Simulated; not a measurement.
The numbers below are computed, except where a source is named.
Fr XLIII, configuration [Kr] 4d8.75 5s0.25 (fractional occupations, a model configuration). Level of theory: Dirac Kohn-Sham, PBE, spin-unpolarised, spherical densities, finite nucleus; open shells fill j = l - 1/2 first; Fermi nuclear charge, rms radius 5.6951 fm (a radial shooting solver on a logarithmic mesh with Libxc functionals).

Spin-orbit splittings of the eigenvalues, e(l+1/2) - e(l-1/2), with zeta = 2 splitting/(2l+1) and mean radii in bohr:

shell  occ.  splitting (eV)  zeta (eV)  <r> j=l-1/2  <r> j=l+1/2
2p        6            2908       1939      0.05012      0.05967
3p        6           670.6      447.1       0.1496       0.1663
3d       10           139.9      55.97       0.1439       0.1488
4p        6           205.0      136.7       0.3238       0.3503
4d     8.75           41.90      16.76       0.3394       0.3468

The run behind this needed 0.11 s (wall time) on one thread (processor not recorded).
